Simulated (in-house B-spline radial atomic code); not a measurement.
Orbital energies and mean radii along the 27-electron series, configuration [Ar] 3d9. The effective charge is n√(-2ε), a non-relativistic measure. Computed with an all-electron radial atomic-structure program (B-spline basis): Dirac-Hartree-Fock, average of the configuration, finite nuclei.

| ion | Z | energy of 3d5/2 (Eh) | mean radius of 3d5/2 (bohr) | energy of 3p3/2 (Eh) | mean radius of 3p3/2 (bohr) | energy of 3p1/2 (Eh) | mean radius of 3p1/2 (bohr) | effective charge of 3d5/2 |
| --- | --- | --- | --- | --- | --- | --- | --- | --- |
| At58+ | 85 | -225.61 | 0.14851 | -247.11 | 0.16672 | -270.38 | 0.15173 | 63.726 |
| Rn59+ | 86 | -232.81 | 0.14638 | -254.86 | 0.1643 | -279.55 | 0.14912 | 64.735 |
| Fr60+ | 87 | -240.12 | 0.1443 | -262.73 | 0.16195 | -288.93 | 0.14657 | 65.743 |
| Ra61+ | 88 | -247.54 | 0.14229 | -270.73 | 0.15966 | -298.5 | 0.14408 | 66.752 |
| Ac62+ | 89 | -255.08 | 0.14033 | -278.86 | 0.15742 | -308.29 | 0.14165 | 67.76 |
| Th63+ | 90 | -262.73 | 0.13841 | -287.12 | 0.15525 | -318.29 | 0.13926 | 68.768 |
| Pa64+ | 91 | -270.49 | 0.13655 | -295.5 | 0.15312 | -328.5 | 0.13693 | 69.777 |
| U65+ | 92 | -278.36 | 0.13474 | -304.01 | 0.15105 | -338.94 | 0.13465 | 70.785 |
| Np66+ | 93 | -286.35 | 0.13298 | -312.65 | 0.14903 | -349.61 | 0.13241 | 71.793 |
| Pu67+ | 94 | -294.45 | 0.13125 | -321.42 | 0.14705 | -360.5 | 0.13022 | 72.802 |
| Am68+ | 95 | -302.66 | 0.12958 | -330.31 | 0.14512 | -371.64 | 0.12807 | 73.81 |
| Cm69+ | 96 | -310.99 | 0.12794 | -339.34 | 0.14324 | -383.02 | 0.12596 | 74.818 |

(1) How does the screening of 3d5/2 change?

Results:

(1) Z less the effective charge goes from 21.27 at Z = 85 to 21.18 at Z = 96; as the effective charge is taken from the energy by the non-relativistic formula, relativistic binding enters this too.

Time and hardware: 12 timed runs behind this needed 0.36 to 0.89 s of wall time each (median 0.59 s), on one thread (processor not recorded).
